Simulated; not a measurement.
`[F][Y]([F])[Cl]` + NH₃ → `[NH2][Y]([F])[F]` + HCl at 500 K and 1 bar (ligand exchange at a Y–Cl bond).

Program: an electronic-structure code. Geometries: PBE0-D4/def2-TZVP. ΔE: electronic, gas phase. CCSD(T)/CBS is the MP2 limit (def2-TZVPP, def2-QZVPP) plus CCSD(T) − MP2 in def2-TZVPP, frozen cores. This one scheme is used for every species. Elements past krypton have def2 core potentials. For Y outer-core shells are correlated without core-valence functions, which leaves a few kJ/mol of doubt a bond. Each species was taken in one conformer, which may not be the lowest.

```
           species  CCSD(T)/CBS energy (Eh)  H − E (kJ/mol)  S (J/(mol·K))
 `[F][Y]([F])[Cl]`               -697.87737            44.0          377.5
               NH₃                -56.50880           108.2          211.8
`[NH2][Y]([F])[F]`               -293.95464           111.0          386.2
               HCl               -460.38127            32.5          201.9
```

H − E and S are ideal-gas, rigid-rotor, harmonic terms from PBE0-D4/def2-TZVP, for one conformer and one mirror image of each species. 1 Eh = 2625.50 kJ/mol, R = 8.31446 J/(mol·K).

**Question.** By hand: ΔE, ΔH, ΔS and ΔG.

**Answer.** ΔE = (-293.95464) + (-460.38127) − (-697.87737) − (-56.50880) = 0.05026 Eh = 132.0 kJ/mol. Δ(H − E) = 111.0 + 32.5 − 44.0 − 108.2 = -8.7, so ΔH = 123.3 kJ/mol. ΔS = 386.2 + 201.9 − 377.5 − 211.8 = -1.2 J/(mol·K). ΔG = 123.3 − 500 × (-1.2)/1000 = 123.9 kJ/mol.

**Question.** By hand: the equilibrium constant, and the temperature at which ΔG would vanish if ΔH and ΔS stayed fixed.

**Answer.** log₁₀ K = −ΔG/(RT ln 10) = -12.9. ΔH and −TΔS have one sign here, so there is no such temperature.

The number of gas molecules stays the same, so ΔS is small and ΔH decides. A doubt of 5 kJ/mol in ΔE shifts log₁₀ K by 0.5 here. Other conformers and mirror images would add mixing entropy, several J/(mol·K) or more a flexible species. Modes under 60 cm⁻¹, often nearly free rotors, make the harmonic entropy too high. These are equilibria of isolated gas molecules and say nothing of rates. Largest T1 diagnostic: 0.014 (customary marks: 0.02 for closed shells, 0.045 for open ones).

ΔS is within the doubt of such terms, so its sign, and with it that verdict, could turn.

Wall-clock times of runs on species here (2 to 6 atoms): PBE0-D4/def2-TZVPP single point (4 runs), 0.2 to 1.5 s each on 2 to 4 threads; MP2/def2-QZVPP single point (2 runs), 3.4 to 5.5 s each on 4 threads; PBE0-D4/def2-TZVP relaxation (4 runs), 0.65 to 8.5 s each on 2 to 4 threads; CCSD(T)/def2-QZVPP single point (2 runs), 0.95 to 10 s each on 2 threads; CCSD(T)/def2-TZVPP single point (4 runs), 0.25 to 46 s each on 2 to 4 threads; PBE0-D4/def2-TZVP vibrational analysis (4 runs), 1.5 to 36 s each on 2 to 4 threads. They ran on AMD EPYC 7R13 or Arm Neoverse V1 (where recorded). Some hosts were shared, and the program was a development build.
